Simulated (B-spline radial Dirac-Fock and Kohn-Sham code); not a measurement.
**Elastic scattering of 1 keV electrons by the Mt atom**

Level of theory: relativistic (Dirac) partial waves in the static field of the Dirac-Fock atom with Furness-McCarthy exchange, without polarisation or absorption potentials; a B-spline atomic structure program.

The run's input, task.json:

```json
{"items": [{
  "Z": 109,
  "q": 0,
  "cfg": [[1, 0, 2], [2, 0, 2], [2, 1, 6], [3, 0, 2], [3, 1, 6], [3, 2, 10], [4, 0, 2], [4, 1, 6], [4, 2, 10], [4, 3, 14], [5, 0, 2], [5, 1, 6], [5, 2, 10], [5, 3, 14], [6, 0, 2], [6, 1, 6], [6, 2, 7], [7, 0, 2]],
  "A": 277,
  "rrms": 6.0196,
  "do": "elastic",
  "energies": [[1000, 0]],
  "theta": [0, 1, 2, 3, 5, 7, 10, 15, 20, 25, 30, 40, 50, 60, 70, 80, 90, 100, 110, 120, 130, 140, 150, 160, 170, 180]
}]}
```

Run with: `python xray2_run.py task.json out`

```csv
θ (°),dσ/dΩ (a₀²/sr),Sherman function
0,157,0.000
1,153,0.000
2,140,0.000
3,123,0.000
5,82.5,0.000
7,49.1,0.001
10,20.8,0.004
15,6.33,0.015
20,3.03,0.016
25,1.73,-0.007
30,0.966,-0.058
40,0.358,-0.103
50,0.427,0.131
60,0.340,0.248
70,0.0590,0.399
80,0.0800,-0.471
90,0.332,-0.108
100,0.315,-0.008
110,0.0647,0.039
120,0.0596,-0.435
130,0.291,-0.157
140,0.275,-0.121
150,0.0264,-0.238
160,0.160,0.054
170,0.799,0.009
180,1.19,0.000
```

Question: What integrated cross sections go with this distribution?

Answer: The total elastic cross section is 11.4 a₀², the first transport cross section 2.83 a₀² and the second, weighted with (3/2) sin²θ, 3.17 a₀². The mean deflection is ⟨1 − cos θ⟩ = 0.247, and 12 % of the collisions scatter beyond 90°.

On this grid of angles the cross section has minima near 40°, 70°, 120°, 150°, from interference among the few low partial waves with large phase shifts.

Values without a named source are computed, but for edge energies of neutral atoms, which are taken from tables.
